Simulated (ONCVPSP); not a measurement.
## What the settings do to the ONCV potential of berkelium (Bk)

Base potential:

- Element: Bk (Z = 97)
- Generator: ONCVPSP 4.0.1
- Type: optimised norm-conserving Vanderbilt (ONCV)
- Functional: PBE
- Relativity: fully relativistic
- Frozen core: [Xe] 4f14
- Valence charge: 29
- Reference configuration: 5d10 5f9 6s2 6p6 7s1 7p1
- Partial waves: 6s+7s: rc 2.00 bohr, ncon 4, nbas 8, qcut 4.9 1/bohr, 2 projectors; 6p+7p: rc 2.65 bohr, ncon 3, nbas 6, qcut 5.1 1/bohr, 2 projectors; 5d: rc 0.95 bohr, ncon 3, nbas 7, qcut 10 1/bohr, 1 projector; 5f: rc 1.70 bohr, ncon 4, nbas 7, qcut 10.8 1/bohr, 2 projectors, debl 2.2 Ha
- Local potential: polynomial inside 0.65 bohr (lpopt 3, dvloc0 6 Ha)
- Core correction: polynomial model core, fcfact 0.6

Open shells are filled in proportion to 2j + 1.

Cutoffs, loose and tight: the cutoffs (Ha) at which the residual kinetic energy of the hardest occupied pseudo-wave falls to 1 and 0.1 mHa per electron. They do not see the model core or the augmentation charge, which bear on the density cutoff. Test errors are all-electron minus pseudo excitation energies from the reference, over the configurations 5d10 5f9 6s2 6p6 7s2 7p0; 5d10 5f9 6s2 6p6 7s1 7p0; 5d10 5f9 6s2 6p6 7s0 7p0; 5d10 5f8 6s2 6p6 6d1 7s2 7p0. A dash means not determined; rows that change the core or the reference have their own tests.

A true bound ghost makes a file unfit for plane-wave use even where its test errors are small: the radial tests pick states by their node count and pass the ghost by.

```csv
change,outcome,"cutoff, loose","cutoff, tight",bound ghosts,GHOST(+) flags above zero,largest test error (meV)
base,generated,53 Ha,123 Ha,"s, p3/2, p1/2","s, f7/2, f5/2",+223
s: qcut 2.8,generated,53 Ha,123 Ha,"s, p3/2, p1/2","s, f7/2, f5/2",+227
f: nbas 8,generated,53 Ha,123 Ha,"s, p3/2, p1/2","s, f7/2, f5/2",+223
p: rc 3.28,generated,53 Ha,123 Ha,"s, p3/2, p1/2","s, f7/2, f5/2",+226
"local potential polynomial inside 0.65 bohr (lpopt 3, dvloc0 -1.5 Ha)",generated,53 Ha,123 Ha,"s, p3/2, p1/2","s, f7/2, f5/2",+250
"f: ncon 3, nbas 6",generated,53 Ha,123 Ha,"s, p3/2, p1/2","s, f7/2, f5/2",+226
"core [Xe] 4f14 5d10 5f8, valence charge 11; reference 6s2 6p6 6d1 7s2; waves now 6s+7s: rc 1.70 bohr, ncon 5, nbas 8, qcut 9 1/bohr, 3 projectors, debl 2.6 Ha; 6p: rc 2.05 bohr, ncon 4, nbas 8, qcut 5.2 1/bohr, 2 projectors, debl 3.3 Ha; 6d: rc 3.20 bohr, ncon 3, nbas 8, qcut 5.5 1/bohr, 1 projector; local potential polynomial inside 1.20 bohr (lpopt 3, dvloc0 4 Ha)","failed: ERROR pspot: first pseudo wave function has node, program will stop",–,–,–,–,–
f: qcut 15.8,"failed: ERROR pspot: first pseudo wave function has node, program will stop",–,–,–,–,–
```

(1) What comes out with this change to the base: functional LDA (Perdew-Wang 92)?

(2) What comes out with this change to the base: reference 5d10 5f8 6s2 6p6; waves 6s: rc 2.00 bohr, ncon 4, nbas 8, qcut 4.9 1/bohr, 2 projectors, debl 2.1 Ha; 6p: rc 2.65 bohr, ncon 3, nbas 6, qcut 5.1 1/bohr, 2 projectors, debl 2.9 Ha?

(3) What comes out with this change to the base: local potential polynomial inside 0.75 bohr (lpopt 1, dvloc0 6 Ha)?

Answers

(1) outcome: generated; cutoff, loose: 53 Ha; cutoff, tight: 126 Ha; bound ghosts: s, p3/2, p1/2; GHOST(+) flags above zero: s, f7/2, f5/2; largest test error (meV): +223.

(2) outcome: generated, projector energies reset by the program; cutoff, loose: 53 Ha; cutoff, tight: 124 Ha; bound ghosts: s, p3/2, p1/2; GHOST(+) flags above zero: s, f7/2, f5/2; largest test error (meV): +201.

(3) outcome: generated; cutoff, loose: 53 Ha; cutoff, tight: 123 Ha; bound ghosts: s, p3/2, p1/2; GHOST(+) flags above zero: s, f7/2, f5/2; largest test error (meV): +185.

Time and hardware: 10 timed runs behind this (2 unconverged or failed) lasted 0.68 to 19 s of wall time each (median 18 s), on one thread (processor not recorded).
